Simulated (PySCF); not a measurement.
PySCF input file for C₂H₅BN₂, SMILES NB1C=NC1, CAM-B3LYP/def2-TZVP. Geometry: PBE0-D3(BJ)/def2-SVP. The structure was generated by enumeration, and PubChem lists no compound with its InChIKey, so it may never have been made. Other conformers were not sampled.

```python
import numpy as np
from pyscf import gto, scf, dft, lo
from pyscf.data import radii
from pyscf.prop.polarizability import rks as pol

mol = gto.M(
    atom='''
    N    -0.03225323    1.92631917    0.00000000
    B    -0.02262222    0.54260860   -0.00000000
    C    -1.04637473   -0.64905576    0.00000000
    N    -0.12994727   -1.56071151   -0.00000000
    C     1.05595678   -0.64039961   -0.00000000
    H     0.81394478    2.48151752   -0.00000000
    H    -0.88410790    2.47254746   -0.00000000
    H    -2.11754463   -0.90129788    0.00000000
    H     1.68936505   -0.79416572    0.88976797
    H     1.68936505   -0.79416572   -0.88976796
    ''',
    basis='def2-TZVP',
    charge=0,
    spin=0,
    symmetry=True,
    max_memory=1600,
    verbose=4,
)
mf = dft.RKS(mol, xc='cam-b3lyp').density_fit(auxbasis='def2-universal-jkfit')
mf.grids.level = 3
mf.conv_tol = 1e-10
mf.max_cycle = 100
mf.kernel()
mf.analyze()

# [left out here: the lines that compute and print the populations, bond orders and multipoles]
```

Output:

```
PySCF version 2.14.0

[INPUT] verbose = 4
[INPUT] num. atoms = 10
[INPUT] num. electrons = 36
[INPUT] charge = 0
[INPUT] spin (= nelec alpha-beta = 2S) = 0
[INPUT] symmetry True subgroup None
[INPUT] Mole.unit = angstrom
[INPUT] Symbol           X                Y                Z      unit          X                Y                Z       unit  Magmom
[INPUT]  1 N     -0.032253230000   1.926319170000   0.000000000000 AA   -0.060949771333   3.640215659799   0.000000000000 Bohr   0.0
[INPUT]  2 B     -0.022622220000   0.542608600000   0.000000000000 AA   -0.042749800130   1.025381646834   0.000000000000 Bohr   0.0
[INPUT]  3 C     -1.046374730000  -0.649055760000   0.000000000000 AA   -1.977361663366  -1.226537625971   0.000000000000 Bohr   0.0
[INPUT]  4 N     -0.129947270000  -1.560711510000   0.000000000000 AA   -0.245564750935  -2.949317313356   0.000000000000 Bohr   0.0
[INPUT]  5 C      1.055956780000  -0.640399610000   0.000000000000 AA    1.995469113578  -1.210179873178   0.000000000000 Bohr   0.0
[INPUT]  6 H      0.813944780000   2.481517520000   0.000000000000 AA    1.538132714719   4.689388486110   0.000000000000 Bohr   0.0
[INPUT]  7 H     -0.884107900000   2.472547460000   0.000000000000 AA   -1.670721795564   4.672437529389   0.000000000000 Bohr   0.0
[INPUT]  8 H     -2.117544630000  -0.901297880000   0.000000000000 AA   -4.001579407243  -1.703206149851   0.000000000000 Bohr   0.0
[INPUT]  9 H      1.689365050000  -0.794165720000   0.889767970000 AA    3.192437268912  -1.500755708318   1.681417777710 Bohr   0.0
[INPUT] 10 H      1.689365050000  -0.794165720000  -0.889767960000 AA    3.192437268912  -1.500755708318  -1.681417758813 Bohr   0.0

nuclear repulsion = 147.381711156627
point group symmetry = Cs
symmetry origin: [2.62461968e-09 3.14954354e-09 5.24923919e-10]
symmetry axis x: [ 1.00000000e+00 -8.80115380e-11  7.20706688e-10]
symmetry axis y: [-8.80115381e-11 -1.00000000e+00  1.27580921e-10]
[...]
MO #136 (A" #44), energy= 3.39351377837092 occ= 0
MO #137 (A' #93), energy= 3.42120374124789 occ= 0
MO #138 (A" #45), energy= 3.43348658115954 occ= 0
MO #139 (A' #94), energy= 3.46291835029362 occ= 0
MO #140 (A' #95), energy= 3.51997429278491 occ= 0
MO #141 (A' #96), energy= 3.56958267691169 occ= 0
MO #142 (A" #46), energy= 3.60109537341281 occ= 0
MO #143 (A' #97), energy= 3.60922616164038 occ= 0
MO #144 (A' #98), energy= 3.65816122741563 occ= 0
MO #145 (A' #99), energy= 3.71043080068816 occ= 0
MO #146 (A" #47), energy= 3.71224516441685 occ= 0
MO #147 (A" #48), energy= 3.75388146285199 occ= 0
MO #148 (A' #100), energy= 3.78470232798514 occ= 0
MO #149 (A' #101), energy= 3.83251490290509 occ= 0
MO #150 (A' #102), energy= 3.8552680050985 occ= 0
MO #151 (A' #103), energy= 3.97156384525822 occ= 0
MO #152 (A' #104), energy= 4.02851155735302 occ= 0
MO #153 (A' #105), energy= 4.10022960103356 occ= 0
MO #154 (A" #49), energy= 4.16819129048524 occ= 0
MO #155 (A" #50), energy= 4.32407033001745 occ= 0
MO #156 (A' #106), energy= 4.37585207064656 occ= 0
MO #157 (A" #51), energy= 4.55436850767655 occ= 0
MO #158 (A' #107), energy= 4.56645572842135 occ= 0
MO #159 (A" #52), energy= 4.58052247074441 occ= 0
MO #160 (A" #53), energy= 4.72215089792129 occ= 0
MO #161 (A' #108), energy= 4.74579968183356 occ= 0
MO #162 (A" #54), energy= 4.75248458947362 occ= 0
MO #163 (A" #55), energy= 4.79783961933302 occ= 0
MO #164 (A" #56), energy= 4.90983530368528 occ= 0
MO #165 (A' #109), energy= 4.95105459141217 occ= 0
MO #166 (A" #57), energy= 4.9915077594403 occ= 0
MO #167 (A' #110), energy= 5.0671206570253 occ= 0
MO #168 (A' #111), energy= 5.10340161423667 occ= 0
MO #169 (A' #112), energy= 5.11646727603533 occ= 0
MO #170 (A" #58), energy= 5.15293527036121 occ= 0
MO #171 (A' #113), energy= 5.16284214407257 occ= 0
MO #172 (A' #114), energy= 5.19458823811479 occ= 0
MO #173 (A' #115), energy= 5.30580538774987 occ= 0
MO #174 (A" #59), energy= 5.3583211510387 occ= 0
MO #175 (A' #116), energy= 5.39545105857882 occ= 0
MO #176 (A' #117), energy= 5.43916300464364 occ= 0
MO #177 (A' #118), energy= 5.59384330806679 occ= 0
MO #178 (A' #119), energy= 5.64439503733312 occ= 0
MO #179 (A' #120), energy= 5.80239762885499 occ= 0
MO #180 (A' #121), energy= 5.87926898878341 occ= 0
MO #181 (A' #122), energy= 15.6802155772577 occ= 0
MO #182 (A' #123), energy= 22.360756751549 occ= 0
MO #183 (A' #124), energy= 22.7050844256978 occ= 0
MO #184 (A' #125), energy= 32.0051782226642 occ= 0
MO #185 (A' #126), energy= 32.2213541612831 occ= 0
 ** Mulliken pop on meta-lowdin orthogonal AOs  **
 ** Mulliken pop  **
pop of  0 N 1s            1.99991
pop of  0 N 2s            1.22272
pop of  0 N 3s            0.00202
pop of  0 N 4s            0.00111
pop of  0 N 5s            0.00003
pop of  0 N 2px           1.23571
pop of  0 N 2py           1.32437
pop of  0 N 2pz           1.62544
pop of  0 N 3px           0.00213
pop of  0 N 3py           0.00126
pop of  0 N 3pz           0.01215
pop of  0 N 4px           0.00068
pop of  0 N 4py           0.00033
pop of  0 N 4pz           0.00043
pop of  0 N 3dxy          0.00118
pop of  0 N 3dyz          0.00001
pop of  0 N 3dz^2         0.00277
pop of  0 N 3dxz          0.00001
pop of  0 N 3dx2-y2       0.00095
pop of  0 N 4dxy          0.00029
pop of  0 N 4dyz          0.00009
pop of  0 N 4dz^2         0.00019
pop of  0 N 4dxz          0.00001
pop of  0 N 4dx2-y2       0.00003
pop of  0 N 4f-3          0.00123
pop of  0 N 4f-2          0.00000
pop of  0 N 4f-1          0.00046
pop of  0 N 4f+0          0.00031
pop of  0 N 4f+1          0.00044
pop of  0 N 4f+2          0.00001
pop of  0 N 4f+3          0.00005
pop of  1 B 1s            1.99966
pop of  1 B 2s            0.79243
pop of  1 B 3s            0.00605
pop of  1 B 4s            0.00049
pop of  1 B 5s            0.00094
pop of  1 B 2px           0.82726
pop of  1 B 2py           0.75478
pop of  1 B 2pz           0.44092
pop of  1 B 3px           0.00610
pop of  1 B 3py           0.00717
pop of  1 B 3pz           0.00172
pop of  1 B 4px           0.00042
pop of  1 B 4py           0.00235
pop of  1 B 4pz           0.00062
pop of  1 B 3dxy          0.00154
pop of  1 B 3dyz          0.00364
pop of  1 B 3dz^2         0.00115
pop of  1 B 3dxz          0.00042
pop of  1 B 3dx2-y2       0.00182
pop of  1 B 4dxy          0.00051
pop of  1 B 4dyz          0.00010
pop of  1 B 4dz^2         0.00019
pop of  1 B 4dxz          0.00002
pop of  1 B 4dx2-y2       0.00057
pop of  1 B 4f-3          0.00065
pop of  1 B 4f-2          0.00005
pop of  1 B 4f-1          0.00130
pop of  1 B 4f+0          0.00026
pop of  1 B 4f+1          0.00010
pop of  1 B 4f+2          0.00045
pop of  1 B 4f+3          0.00031
pop of  2 C 1s            1.99989
pop of  2 C 2s            1.03279
pop of  2 C 3s            0.00577
pop of  2 C 4s            0.00083
pop of  2 C 5s            0.00010
pop of  2 C 2px           1.06044
pop of  2 C 2py           1.06584
pop of  2 C 2pz           0.89262
pop of  2 C 3px           0.00374
pop of  2 C 3py           0.00784
pop of  2 C 3pz           0.00244
pop of  2 C 4px           0.00101
pop of  2 C 4py           0.00079
pop of  2 C 4pz           0.00022
pop of  2 C 3dxy          0.00231
pop of  2 C 3dyz          0.00082
pop of  2 C 3dz^2         0.00227
pop of  2 C 3dxz          0.00230
pop of  2 C 3dx2-y2       0.00263
pop of  2 C 4dxy          0.00033
pop of  2 C 4dyz          0.00004
pop of  2 C 4dz^2         0.00031
pop of  2 C 4dxz          0.00004
pop of  2 C 4dx2-y2       0.00047
pop of  2 C 4f-3          0.00022
pop of  2 C 4f-2          0.00002
pop of  2 C 4f-1          0.00022
pop of  2 C 4f+0          0.00031
pop of  2 C 4f+1          0.00098
pop of  2 C 4f+2          0.00007
pop of  2 C 4f+3          0.00077
pop of  3 N 1s            1.99992
pop of  3 N 2s            1.48549
pop of  3 N 3s            0.01121
pop of  3 N 4s            0.00057
pop of  3 N 5s            0.00003
pop of  3 N 2px           1.12276
pop of  3 N 2py           1.54954
pop of  3 N 2pz           1.01510
pop of  3 N 3px           0.00454
pop of  3 N 3py           0.00859
pop of  3 N 3pz           0.00246
pop of  3 N 4px           0.00012
pop of  3 N 4py           0.00076
pop of  3 N 4pz           0.00022
pop of  3 N 3dxy          0.00455
pop of  3 N 3dyz          0.00317
pop of  3 N 3dz^2         0.00370
pop of  3 N 3dxz          0.00049
pop of  3 N 3dx2-y2       0.00125
pop of  3 N 4dxy          0.00007
pop of  3 N 4dyz          0.00006
pop of  3 N 4dz^2         0.00039
pop of  3 N 4dxz          0.00003
pop of  3 N 4dx2-y2       0.00011
pop of  3 N 4f-3          0.00035
pop of  3 N 4f-2          0.00001
pop of  3 N 4f-1          0.00026
pop of  3 N 4f+0          0.00007
pop of  3 N 4f+1          0.00011
pop of  3 N 4f+2          0.00000
pop of  3 N 4f+3          0.00007
pop of  4 C 1s            1.99989
pop of  4 C 2s            1.02127
pop of  4 C 3s            0.00326
pop of  4 C 4s            0.00146
pop of  4 C 5s            0.00011
pop of  4 C 2px           0.99998
pop of  4 C 2py           1.05790
pop of  4 C 2pz           1.12420
pop of  4 C 3px           0.00405
pop of  4 C 3py           0.00215
pop of  4 C 3pz           0.00181
pop of  4 C 4px           0.00062
pop of  4 C 4py           0.00037
pop of  4 C 4pz           0.00029
pop of  4 C 3dxy          0.00178
pop of  4 C 3dyz          0.00031
pop of  4 C 3dz^2         0.00191
pop of  4 C 3dxz          0.00181
pop of  4 C 3dx2-y2       0.00194
pop of  4 C 4dxy          0.00034
pop of  4 C 4dyz          0.00012
pop of  4 C 4dz^2         0.00031
pop of  4 C 4dxz          0.00038
pop of  4 C 4dx2-y2       0.00022
pop of  4 C 4f-3          0.00015
pop of  4 C 4f-2          0.00004
pop of  4 C 4f-1          0.00005
pop of  4 C 4f+0          0.00002
pop of  4 C 4f+1          0.00128
pop of  4 C 4f+2          0.00027
pop of  4 C 4f+3          0.00031
pop of  5 H 1s            0.74086
pop of  5 H 2s            0.00606
pop of  5 H 3s            0.00415
pop of  5 H 2px           0.00048
pop of  5 H 2py           0.00018
pop of  5 H 2pz           0.00118
pop of  6 H 1s            0.74125
pop of  6 H 2s            0.00597
pop of  6 H 3s            0.00415
pop of  6 H 2px           0.00049
pop of  6 H 2py           0.00018
pop of  6 H 2pz           0.00119
pop of  7 H 1s            0.88208
pop of  7 H 2s            0.00497
pop of  7 H 3s            0.00264
pop of  7 H 2px           0.00094
pop of  7 H 2py           0.00017
pop of  7 H 2pz           0.00004
pop of  8 H 1s            0.88259
pop of  8 H 2s            0.00407
pop of  8 H 3s            0.00222
pop of  8 H 2px           0.00030
pop of  8 H 2py           0.00013
pop of  8 H 2pz           0.00052
pop of  9 H 1s            0.88259
pop of  9 H 2s            0.00407
pop of  9 H 3s            0.00222
pop of  9 H 2px           0.00030
pop of  9 H 2py           0.00013
pop of  9 H 2pz           0.00052
 [note: PySCF takes these on meta-Lowdin orbitals]
 ** Mulliken atomic charges  **
charge of    0N =     -0.43631
charge of    1B =      0.14602
charge of    2C =     -0.08843
charge of    3N =     -0.21601
charge of    4C =     -0.22862
charge of    5H =      0.24709
charge of    6H =      0.24678
charge of    7H =      0.10916
charge of    8H =      0.11016
charge of    9H =      0.11016
Dipole moment(X, Y, Z, Debye): -0.06467,  3.93996,  0.00000
Mulliken charges [-0.4018  0.042  -0.0736 -0.176  -0.1951  0.238   0.2378  0.1134  0.1077
  0.1077] spin [0. 0. 0. 0. 0. 0. 0. 0. 0. 0.]
lowdin charges [ 0.0731 -0.6466 -0.1367  0.1568 -0.2076  0.1865  0.1865  0.1228  0.1326
  0.1326] spin [0. 0. 0. 0. 0. 0. 0. 0. 0. 0.]
meta_lowdin charges [-0.4363  0.146  -0.0884 -0.216  -0.2286  0.2471  0.2468  0.1092  0.1102
  0.1102] spin [0. 0. 0. 0. 0. 0. 0. 0. 0. 0.]
IAO charges [-0.5447  0.2398 -0.1231 -0.2482 -0.3012  0.2813  0.2811  0.1373  0.1389
  0.1389] spin [0. 0. 0. 0. 0. 0. 0. 0. 0. 0.]
bond order N1-B2: Mayer 1.462, Wiberg (Lowdin) 1.902
bond order B2-C3: Mayer 1.031, Wiberg (Lowdin) 1.168
bond order B2-N4: Mayer 0.119, Wiberg (Lowdin) 0.493
bond order C3-N4: Mayer 1.823, Wiberg (Lowdin) 2.144
bond order B2-C5: Mayer 0.984, Wiberg (Lowdin) 1.145
bond order C3-C5: Mayer 0.018, Wiberg (Lowdin) 0.399
bond order N4-C5: Mayer 0.909, Wiberg (Lowdin) 1.200
bond order N1-H6: Mayer 0.910, Wiberg (Lowdin) 0.889
bond order B2-H6: Mayer 0.020, Wiberg (Lowdin) 0.137
bond order N1-H7: Mayer 0.911, Wiberg (Lowdin) 0.890
bond order B2-H7: Mayer 0.022, Wiberg (Lowdin) 0.137
bond order C3-H8: Mayer 0.944, Wiberg (Lowdin) 0.878
bond order C5-H9: Mayer 0.953, Wiberg (Lowdin) 0.863
bond order C5-H10: Mayer 0.953, Wiberg (Lowdin) 0.863
dipole / D [-0.0647  3.94    0.    ] traceless quadrupole (Buckingham) / D A [[ 4.1271 -0.4905  0.    ]
 [-0.4905 -1.1998 -0.    ]
 [ 0.     -0.     -2.9273]]
ESP charges [-1.0493  0.3339  0.1523 -0.4871  0.099   0.4247  0.4314  0.0426  0.0263
  0.0263]
Isotropic polarizability 49.2051052925
Polarizability anisotropy 20.7437651251
```

The calculation finished and met its thresholds.
